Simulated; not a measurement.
A set of 12 reactions (redistribution), with CCSD(T)/CBS values in kJ/mol:

| reaction | ΔE |
| --- | --- |
| `[SiH3][NH][AlH][Cl]` + `[CH3][Al]([SiH3])[SiH3]` → `[SiH3][Al]([SiH3])[SiH3]` + `C[NH][AlH][Cl]` | 126.2 |
| `C=C[Si](C)(F)Cl` + `C[SiH2]O` → `C[SiH](F)Cl` + `C=CO[SiH2]C` | 72.3 |
| `O[SiH](F)S` + `[AlH2][BH]CCl` → `F[SiH]([AlH2])S` + `OBCCl` | -64.6 |
| `N[SiH2][GeH2][NH2]` + `N[SiH2]S[Si](N)(F)F` → `N[SiH2][S][GeH2][NH2]` + `N[SiH2][Si](N)(F)F` | 29.8 |
| `C#C[SiH](Cl)Cl` + `[CH3][GeH2][SH]` → `C#C[Si](C)(Cl)Cl` + `[SH][GeH3]` | -21.1 |
| `N[SiH2][CH2][GeH2][NH2]` + `C[SiH](N)O` → `C[SiH](N)[GeH2][NH2]` + `N[SiH2]CO` | 220.1 |
| `C[O][InH][Cl]` + `[Cl][SnH2][SeH]` → `C[O][In]([Cl])[Cl]` + `[SeH][SnH3]` | -0.5 |
| `[SiH3]I` + `FC[CH](Cl)[GeH3]` → `FC[SiH2]I` + `Cl[CH2][GeH3]` | -4.0 |
| `C[O][GeH]([Cl])[O]C` + `C[S][MgH]` → `C[O][GeH]([Cl])[S]C` + `C[O][MgH]` | -21.2 |
| `[SiH3]BCl` + `C[CH2][Al]([NH2])[OH]` → `[NH2][Al]([OH])[CH2][SiH3]` + `CBCl` | -102.9 |
| `[OH][SnH]([OH])[Br]` + `C[CH2][In]([OH])[Cl]` → `[OH][SnH]([Cl])[Br]` + `C[CH2][In]([OH])[OH]` | 27.3 |
| `N[SiH2][SeH]` + `OCOC[SiH3]` → `[SiH3]C[SeH]` + `N[SiH2]OCO` | -90.1 |

Computed with an electronic-structure code on PBE0-D4/def2-TZVP structures; ΔE is electronic, products minus reactants. CCSD(T)/CBS adds triple-zeta CCSD(T) − MP2 to the extrapolated MP2 energy (def2 sets, frozen cores). This one scheme is used for every species. DFT in def2-TZVPP. B3LYP here is the variant with VWN-RPA as its local correlation; programs differ in this. Elements past krypton have def2 core potentials. For Br, Ge, I, In, Mg, Se, Sn outer-core shells are correlated without core-valence functions, which leaves a few kJ/mol of doubt a bond. Scalar relativity is left out up to krypton. Each species was taken in one conformer, which may not be the lowest. Close contacts that the SMILES don't draw, and that count in the energies: Cl···B 2.18 Å in `[AlH2][BH]CCl`; S···Al 2.53 Å in `F[SiH]([AlH2])S`.

(1) Give the mean, mean absolute and largest difference (level minus CCSD(T)/CBS, kJ/mol) for: PBE-D4, PBE0-D4, B3LYP-D4, ωB97M-V, r2SCAN, PBE0, B3LYP, MP2/def2-TZVPP, SCS-MP2/def2-TZVPP, CCSD(T)/def2-TZVPP, HF/def2-QZVPP, MP2/def2-QZVPP, HF/CBS(def2), MP2/CBS(def2). (Best estimate.)

The largest T1 diagnostic in the set is 0.016, for `C[O][InH][Cl]` (customary mark 0.02).

CCSD(T)/CBS is a level of theory with its own doubt, and the functionals carry their triple-zeta basis error, so these figures describe this set and don't rank the functionals.

Results:

(1) The program gave:
```csv
level,mean,mean absolute,largest
PBE-D4,-6.6,11.5,-33.3
PBE0-D4,-4.4,7.6,-21.0
B3LYP-D4,-3.7,5.4,-15.0
ωB97M-V,-1.4,3.8,-6.8
r2SCAN,-2.6,5.4,-11.8
PBE0,-4.2,7.8,-22.5
B3LYP,-3.4,5.6,-17.8
MP2/def2-TZVPP,1.2,4.7,12.6
SCS-MP2/def2-TZVPP,0.8,4.2,-7.8
CCSD(T)/def2-TZVPP,-0.3,2.6,7.0
HF/def2-QZVPP,2.0,7.3,18.6
MP2/def2-QZVPP,1.4,4.6,13.4
HF/CBS(def2),2.0,7.4,18.5
MP2/CBS(def2),1.5,5.1,13.2
```

Wall times of runs on species here (5 to 15 atoms): PBE-D4/def2-TZVPP single point (48 runs), 1.1 to 25 s each on 2 to 4 threads, plus one NVIDIA H100 GPU for 10 of the runs; B3LYP-D4/def2-TZVPP single point (48 runs), 1.8 to 16 s each on 2 to 4 threads, plus one NVIDIA H100 GPU for 10 of the runs; wB97M-V/def2-TZVPP single point (48 runs), 3.4 to 27 s each on 2 to 4 threads, plus one NVIDIA H100 GPU for 10 of the runs; CCSD(T)/def2-QZVPP single point (4 runs), 5.5 to 18 s each on one NVIDIA H100 GPU, with 2 threads; PBE0-D4/def2-TZVP relaxation (48 runs), 8.5 s to 3.3 min each on 2 to 4 threads, plus one NVIDIA H100 GPU for 12 of the runs; PBE0-D4/def2-TZVP vibrational analysis (34 runs), 33 s to 4.8 min each on 2 to 4 threads, plus one NVIDIA H100 GPU for 2 of the runs. They ran on various AMD EPYC and Arm Neoverse processors (where recorded). Some hosts and some GPUs were shared with other jobs. The program was a development build.
